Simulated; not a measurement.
Results of a calculation; reference values are marked as such.
Species: Xe3+. Configuration: [Kr] 4d10 5s2 5p2.75 6p0.25 (fractional occupations, a model configuration). Code: a radial shooting solver on a logarithmic mesh with Libxc functionals. Model: Dirac Kohn-Sham, PBE, spin-unpolarised, spherical densities, point nucleus; open shells fill j = l - 1/2 first.

Unscreened Slater integrals over Kohn-Sham orbitals (eV). Large and small components are both included. Empty in this configuration: 6p3/2.

F0(6p1/2,6p1/2): 5.6598
F0(6p1/2,5p3/2): 6.9617
G2(6p1/2,5p3/2): 0.61145
F0(6p1/2,5p1/2): 6.9989
G0(6p1/2,5p1/2): 0.43549
F0(6p1/2,5s1/2): 7.1148
G1(6p1/2,5s1/2): 0.69923
F0(6p1/2,6p3/2): 5.5876
G2(6p1/2,6p3/2): 3.0430
F0(5p3/2,5p3/2): 12.105
F2(5p3/2,5p3/2): 6.5916
F0(5p3/2,5p1/2): 12.310
G2(5p3/2,5p1/2): 6.6713
F0(5p3/2,5s1/2): 12.938
G1(5p3/2,5s1/2): 8.6156
F0(5p3/2,6p3/2): 6.8169
F2(5p3/2,6p3/2): 2.0902
G0(5p3/2,6p3/2): 0.42763
G2(5p3/2,6p3/2): 0.60389
F0(5p1/2,5p1/2): 12.530
F0(5p1/2,5s1/2): 13.207
G1(5p1/2,5s1/2): 9.0306
F0(5p1/2,6p3/2): 6.8527
G2(5p1/2,6p3/2): 0.61239
F0(5s1/2,5s1/2): 14.046
F0(5s1/2,6p3/2): 6.9642
G1(5s1/2,6p3/2): 0.73459
F0(6p3/2,6p3/2): 5.5195
F2(6p3/2,6p3/2): 3.0181

The run behind this took 0.2 s on one thread (processor not recorded).
